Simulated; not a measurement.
The numbers below are computed, except where a source is named.
All-electron atom: the rutherfordium ion Rf2+ in [Rn] 5f14 7s2. Code: a radial shooting solver on a logarithmic mesh with Libxc functionals. Model: scalar-relativistic Kohn-Sham, XLYP, spin-polarised, spherical densities, point nucleus.

Unscreened Slater integrals over Kohn-Sham orbitals (eV). They are taken over the spin-up orbitals.

F0(7s,7s): 8.6645
F0(7s,5f): 10.961
G3(7s,5f): 0.57722
F0(7s,6p): 10.464
G1(7s,6p): 1.2596
F0(7s,6s): 10.768
G0(7s,6s): 0.46053
F0(5f,5f): 26.412
F2(5f,5f): 13.169
F4(5f,5f): 8.6411
F6(5f,5f): 6.3641
F0(5f,6p): 19.638
F2(5f,6p): 8.2267
G2(5f,6p): 4.8252
G4(5f,6p): 3.6404
F0(5f,6s): 23.246
G3(5f,6s): 6.8280
F0(6p,6p): 16.976
F2(6p,6p): 9.2884
F0(6p,6s): 18.744
G1(6p,6s): 11.183
F0(6s,6s): 21.529

Timing: the run behind this took 0.53 s on one thread (processor not recorded).
